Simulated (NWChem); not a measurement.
Molecule: C$_{3}$H$_{7}$Cu; SMILES of its parts C=C.[CH3][Cu]

```xyz
11

Cu    -0.0063     0.2177     0.0002
C      0.0115     2.1227     0.0000
H     -1.0172     2.5174    -0.0257
H      0.5184     2.5599    -0.8719
H      0.4765     2.5626     0.8934
C      0.6990    -1.6201    -0.0001
C     -0.6830    -1.6347    -0.0001
H      1.2615    -1.7761    -0.9191
H      1.2616    -1.7767     0.9188
H     -1.2411    -1.8047     0.9192
H     -1.2411    -1.8041    -0.9195
```
Atoms are numbered in this order, from 1.

Computed with NWChem. Pople sets run with spherical d functions. Medium grid unless said otherwise, to which SCAN and Minnesota functionals are sensitive. The geometry was optimised at B3LYP/6-31G* (spherical d). Hybrids' shares of exact exchange are those that their runs print; pure functionals count as 0. The functionals differ in more than this share.

| row | share of exact exchange | orbital gap (eV) |
|---|---|---|
| PBE/6-31G* | 0.00 | 2.64 |
| N12/6-31G* | 0.00 | 2.57 |
| B3LYP/6-31G* | 0.20 | 4.31 |
| PW6B95/6-31G* | 0.28 | 4.88 |
| M06-2X/6-31G* | 0.54 | withheld |

Fit a straight line of the last column on the one before it, predict the withheld value, and compare with the run.


1. Means of the 4 shown rows: x = 0.120, y = 3.600. Slope Σ(x − x̄)(y − ȳ)/Σ(x − x̄)² = 0.5004/0.06080 = 8.230; intercept 2.612.
2. The shown rows scatter about the line by 0.041 (root mean square); the largest residual is +0.05, at B3LYP/6-31G*.
3. At x = 0.54 (M06-2X/6-31G*; beyond the shown range) the line gives 7.06.
4. The run gives 6.65, -0.41 from the line, 10.1 times the scatter.
